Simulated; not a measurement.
Geometry (Å), basis def2-TZVPD:
```xyz
10

C     -1.97724     0.19291     0.37995
C     -0.68865     0.60228    -0.26283
C      0.47067    -0.10076    -0.04995
O      0.70082    -1.12427     0.64511
O      1.61517     0.42062    -0.73739
H     -2.41029     0.95989     1.04633
H     -1.80044    -0.69677     0.99028
H     -2.77618    -0.06280    -0.33848
H     -0.66077     1.46980    -0.91087
H      2.29110    -0.20751    -0.45211
```

Output of a run of the program:

```
WARN dft: RAYON_NUM_THREADS=4 ignored (pool sized by the plan → 4); use --threads N
Functional definition: BLYP
integrals: 0.13 GiB planned
1145 factors; their error is unknown
mean field: 1.18 GiB planned
mean field evaluation 1: about -7278.1659 eV, gradient 6.8e1 eV
mean field evaluation 2: about -7217.6003 eV, gradient 1.5e2 eV
mean field evaluation 4: about -7287.3613 eV, gradient 2.2e1 eV
mean field evaluation 8: about -7288.2701 eV, gradient 5.0e-1 eV
mean field evaluation 16: about -7288.2344 eV, gradient 1.5e-3 eV
mean field -7288.23441229 eV, -267.8376745090 hartree, gradient 3.1e-5 eV, S^2 0.000000; 0 other end points of the search recorded, 0 dependent functions left out
the calculation of the forces begins
reference -7288.23480478 eV, -267.8376889327 hartree; 20, 20 occupied and 216, 216 virtual orbitals, 1145 factors
Total energy: -7288.23480478 eV, -267.8376889327 hartree
Atom 0 at    -1.977236     0.192910     0.379955 Å, force    -0.006575     0.028861    -0.019577 eV/Å
Atom 1 at    -0.688650     0.602275    -0.262831 Å, force    -0.242628     0.124443    -0.027795 eV/Å
Atom 2 at     0.470666    -0.100755    -0.049950 Å, force    -0.245667     0.292785    -0.151314 eV/Å
Atom 3 at     0.700818    -1.124266     0.645111 Å, force     0.151349    -0.841209     0.581250 eV/Å
Atom 4 at     1.615169     0.420619    -0.737386 Å, force     0.235629     0.596360    -0.502673 eV/Å
Atom 5 at    -2.410289     0.959886     1.046329 Å, force    -0.114158     0.159324     0.147389 eV/Å
Atom 6 at    -1.800440    -0.696773     0.990280 Å, force    -0.003309    -0.183439     0.136345 eV/Å
Atom 7 at    -2.776179    -0.062804    -0.338476 Å, force    -0.191004    -0.055469    -0.143458 eV/Å
Atom 8 at    -0.660771     1.469798    -0.910870 Å, force    -0.013190     0.199107    -0.143557 eV/Å
Atom 9 at     2.291104    -0.207506    -0.452105 Å, force     0.429554    -0.320763     0.123390 eV/Å
Dipole moment:    -0.112564     0.162560    -0.090311 e Å
```

Question: Write an input that produces this run.

Answer: Several could match; the one computed here: 
Input:
```yaml
crystal:
  periodic: [false, false, false]
  atoms:
    - {symbol: C, position_ang: [-1.97723565, 0.19290964, 0.37995491]}
    - {symbol: C, position_ang: [-0.68865013, 0.60227504, -0.26283132]}
    - {symbol: C, position_ang: [0.47066605, -0.10075517, -0.04994972]}
    - {symbol: O, position_ang: [0.70081760, -1.12426625, 0.64511093]}
    - {symbol: O, position_ang: [1.61516907, 0.42061896, -0.73738613]}
    - {symbol: H, position_ang: [-2.41028913, 0.95988551, 1.04632939]}
    - {symbol: H, position_ang: [-1.80044018, -0.69677299, 0.99027984]}
    - {symbol: H, position_ang: [-2.77617883, -0.06280368, -0.33847585]}
    - {symbol: H, position_ang: [-0.66077050, 1.46979809, -0.91086996]}
    - {symbol: H, position_ang: [2.29110372, -0.20750571, -0.45210502]}
basis:
  gaussian:
    orbitals: def2-TZVPD
hamiltonian:
  xc: {name: BLYP}
total_charge: -1
output: {forces: true}
```
